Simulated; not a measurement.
`C[O][GaH][OH]` + `[OH]`• → `C[O][Ga][OH]`• + H₂O  (hydrogen abstraction from a Ga–H bond)

Isolated molecules relaxed with PBE0-D4/def2-TZVP; ΔE leaves out vibrations. CCSD(T)/CBS is the MP2 limit (def2-TZVPP, def2-QZVPP) plus CCSD(T) − MP2 in def2-TZVPP, frozen cores. This one scheme is used for every species. DFT in def2-TZVPP. Open shells (•) are unrestricted, without spin–orbit coupling. For Ga outer-core shells are correlated without core-valence functions, which leaves a few kJ/mol of doubt a bond. Scalar relativity is left out up to krypton. Each species was taken in one conformer, which may not be the lowest.

`C[O][GaH][OH]`:

```xyz
9

C    -0.996    0.802   -0.825
O     0.074   -0.067   -1.112
Ga    1.046   -0.847    0.146
O     0.517   -0.409    1.795
H    -0.799    1.786   -1.264
H    -1.166    0.934    0.249
H    -1.917    0.411   -1.272
H     2.215   -1.793   -0.216
H     1.026   -0.818    2.498
```

`[OH]`•:

Z-matrix (Å, degrees):
```
O
H 1 0.973
```

`C[O][Ga][OH]`•:

Z-matrix (Å, degrees):
```
C
O 1 1.403
H 1 1.096 2 112.1
H 1 1.096 2 112.7 3 122.3
H 1 1.094 2 108.1 3 -118.7
Ga 2 1.803 1 127.6 3 -70.7
O 6 1.796 2 113.4 1 178.9
H 7 0.963 6 110.9 2 -0.3
```

H₂O:

Cartesian coordinates in Å:
```
O 0.304 -0.241 -0.032
H 0.187 0.611 -0.458
H -0.491 -0.369 0.490
```

| level | ΔE (eV) |
| --- | --- |
| r2SCAN-D4 | -1.70 |
| ωB97M-V | -1.69 |
| MP2/def2-QZVPP | -1.91 |
| CCSD/CBS(def2) | -1.59 |

(1) What does CCSD(T)/CBS give? (An estimate is asked.)

Largest T1 diagnostic among the species: 0.017.

Answers

(1) The calculation gave: -1.66 eV. The listed levels differ from it by -0.04, -0.03, -0.25, 0.07 eV.

The D4 term adds +0.03 eV with B3LYP and +0.02 eV with PBE0; it sums over pairs of atoms, weighted by their polarisabilities, and B3LYP, whose exchange is more repulsive, gets the larger term. In def2-TZVPP, CCSD(T) changes the Hartree–Fock value by −0.67 eV (the triples alone add −0.08 eV) and MP2 changes it by −0.93 eV. From PBE to PBE0 (25 % exact exchange), in def2-TZVPP and without D4, ΔE moves by +0.22 eV.

B3LYP here is the variant with VWN-RPA as its local correlation; programs differ in this.

CCSD(T)/CBS has its own doubt, a few kJ/mol and more with outer-core shells, so smaller differences from it don't rank the levels.

Wall times of runs on species here (2 to 9 atoms): B97M-V/def2-TZVPP single point (3 runs), 0.55 to 8.5 s each on 2 threads; r2SCAN-D4/def2-TZVPP single point (4 runs), 0.45 to 7.5 s each on 2 threads; CCSD(T)/def2-QZVPP single point (3 runs), 1.4 to 30 s each on 2 threads, plus one NVIDIA H100 GPU for one of the runs; CCSD(T)/def2-TZVPP single point (4 runs), 0.3 to 7.5 s each on 2 threads, plus one NVIDIA H100 GPU for 2 of the runs; MP2/def2-QZVPP single point, 5.5 s on one NVIDIA H100 GPU, with 2 threads; PBE0-D4/def2-TZVP relaxation (4 runs), 0.8 to 39 s each on 2 threads, plus one NVIDIA H100 GPU for one of the runs. The processor was AMD EPYC 7R13 (where recorded). Some hosts and some GPUs were shared, and the program was a development build.
